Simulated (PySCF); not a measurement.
A series of related molecules.

All values: PBE0/pcSseg-1 (PySCF) at GFN2-xTB geometries, gas phase, one conformer each.

Question: Rank by HOMO–LUMO gap, lowest first.
A. `COCC1=CC=C[C@]1(C)F`
B. `CC1(F)C=CC=C1`
C. `C[C@@]1(F)C=CC=C1C1CC1`
D. `CC#CC1=CC=C[C@]1(C)F`

Answer: D (4.48 eV), C (4.95 eV), A (5.20 eV), B (5.35 eV).

Question: Rank by the highest Hirshfeld charge on any atom, lowest value first.
A. `C[C@@]1(F)C=CC=C1C[SiH3]`
B. `C[C@@]1(F)C=CC=C1C(F)F`
C. `CC1=CC=C[C@]1(C)F`

Answer: C (+0.103 e), B (+0.145 e), A (+0.308 e).

All values together:

```json
{"SMILES": "CC1(F)C=CC=C1", "change": "parent", "formula": "C6H7F", "μ (D)": "1.93", "HOMO (eV)": "-6.67", "LUMO (eV)": "-1.32", "lowest IAO charge (e)": "-0.426 (C)", "highest IAO charge (e)": "+0.308 (C)", "lowest Hirshfeld charge (e)": "-0.126 (C)", "highest Hirshfeld charge (e)": "+0.103 (C)"}
{"SMILES": "C[C@@]1(F)C=CC=C1C[SiH3]", "change": "H on C replaced by CH2SiH3", "formula": "C7H11FSi", "μ (D)": "1.91", "HOMO (eV)": "-6.21", "LUMO (eV)": "-1.19", "lowest IAO charge (e)": "-0.532 (C)", "highest IAO charge (e)": "+0.615 (Si)", "lowest Hirshfeld charge (e)": "-0.154 (C)", "highest Hirshfeld charge (e)": "+0.308 (Si)"}
{"SMILES": "CC1=CC=C[C@]1(C)F", "change": "H on C replaced by CH3", "formula": "C7H9F", "μ (D)": "1.81", "HOMO (eV)": "-6.34", "LUMO (eV)": "-1.10", "lowest IAO charge (e)": "-0.429 (C)", "highest IAO charge (e)": "+0.305 (C)", "lowest Hirshfeld charge (e)": "-0.126 (C)", "highest Hirshfeld charge (e)": "+0.103 (C)"}
{"SMILES": "C=CCC1=CC=C[C@@]1(C)F", "change": "H on C replaced by allyl", "formula": "C9H11F", "μ (D)": "1.67", "HOMO (eV)": "-6.41", "LUMO (eV)": "-1.15", "lowest IAO charge (e)": "-0.426 (C)", "highest IAO charge (e)": "+0.305 (C)", "lowest Hirshfeld charge (e)": "-0.126 (C)", "highest Hirshfeld charge (e)": "+0.102 (C)"}
{"SMILES": "CC#CC1=CC=C[C@]1(C)F", "change": "H on C replaced by propynyl", "formula": "C9H9F", "μ (D)": "1.90", "HOMO (eV)": "-6.13", "LUMO (eV)": "-1.66", "lowest IAO charge (e)": "-0.435 (C)", "highest IAO charge (e)": "+0.315 (C)", "lowest Hirshfeld charge (e)": "-0.127 (C)", "highest Hirshfeld charge (e)": "+0.107 (C)"}
{"SMILES": "C[C@@]1(F)C=CC=C1C1CC1", "change": "H on C replaced by cPr", "formula": "C9H11F", "μ (D)": "1.91", "HOMO (eV)": "-6.08", "LUMO (eV)": "-1.13", "lowest IAO charge (e)": "-0.424 (C)", "highest IAO charge (e)": "+0.309 (C)", "lowest Hirshfeld charge (e)": "-0.126 (C)", "highest Hirshfeld charge (e)": "+0.103 (C)"}
{"SMILES": "COCC1=CC=C[C@]1(C)F", "change": "H on C replaced by CH2OCH3", "formula": "C8H11FO", "μ (D)": "0.94", "HOMO (eV)": "-6.45", "LUMO (eV)": "-1.25", "lowest IAO charge (e)": "-0.427 (C)", "highest IAO charge (e)": "+0.305 (C)", "lowest Hirshfeld charge (e)": "-0.144 (O)", "highest Hirshfeld charge (e)": "+0.103 (C)"}
{"SMILES": "C[C@@]1(F)C=CC=C1C(F)F", "change": "H on C replaced by CHF2", "formula": "C7H7F3", "μ (D)": "2.34", "HOMO (eV)": "-7.07", "LUMO (eV)": "-1.83", "lowest IAO charge (e)": "-0.428 (C)", "highest IAO charge (e)": "+0.439 (C)", "lowest Hirshfeld charge (e)": "-0.128 (C)", "highest Hirshfeld charge (e)": "+0.145 (C)"}
{"SMILES": "CC(C)C1=CC=C[C@]1(C)F", "change": "H on C replaced by iPr", "formula": "C9H13F", "μ (D)": "1.67", "HOMO (eV)": "-6.32", "LUMO (eV)": "-1.11", "lowest IAO charge (e)": "-0.424 (C)", "highest IAO charge (e)": "+0.305 (C)", "lowest Hirshfeld charge (e)": "-0.126 (C)", "highest Hirshfeld charge (e)": "+0.104 (C)"}
```

Conformers: `[CH3:1][C@@:2]1([F:3])[CH:4]=[CH:5][CH:6]=[C:7]1[CH2:8][SiH3:9]` with C6–C7–C8–Si9 -109°; `[CH2:1]=[CH:2][CH2:3][C:4]1=[CH:5][CH:6]=[CH:7][C@@:8]1([CH3:9])[F:10]` with C1–C2–C3–C4 117°, C2–C3–C4–C5 -12°; `[CH3:1][C@@:2]1([F:3])[CH:4]=[CH:5][CH:6]=[C:7]1[CH:8]1[CH2:9][CH2:10]1` with C6–C7–C8–C9 -25°; `[CH3:1][O:2][CH2:3][C:4]1=[CH:5][CH:6]=[CH:7][C@:8]1([CH3:9])[F:10]` with C1–O2–C3–C4 76°, O2–C3–C4–C5 14°; `[CH3:1][C@@:2]1([F:3])[CH:4]=[CH:5][CH:6]=[C:7]1[CH:8]([F:9])[F:10]` with C6–C7–C8–F9 -12°; `[CH3:1][CH:2]([CH3:3])[C:4]1=[CH:5][CH:6]=[CH:7][C@:8]1([CH3:9])[F:10]` with C1–C2–C4–C5 93°.

Give the shifts from the parent, `CC1(F)C=CC=C1`.

```
                  SMILES  change in μ (D)  change in HOMO (eV)  change in LUMO (eV)
C[C@@]1(F)C=CC=C1C[SiH3]            -0.02                +0.46                +0.13
       CC1=CC=C[C@]1(C)F            -0.12                +0.33                +0.22
   C=CCC1=CC=C[C@@]1(C)F            -0.26                +0.26                +0.17
    CC#CC1=CC=C[C@]1(C)F            -0.03                +0.54                -0.34
  C[C@@]1(F)C=CC=C1C1CC1            -0.02                +0.59                +0.19
     COCC1=CC=C[C@]1(C)F            -0.99                +0.22                +0.07
  C[C@@]1(F)C=CC=C1C(F)F            +0.41                -0.40                -0.51
   CC(C)C1=CC=C[C@]1(C)F            -0.26                +0.35                +0.21
```

Timing: 9 timed runs behind this (PBE0/pcSseg-1 NMR shielding; inputs of 14 to 23 atoms) took 19 to 51 s of wall time each (median 35 s), on one thread of Arm Neoverse V1 or Arm Neoverse V2. The hosts were shared with other jobs, which can slow a run.
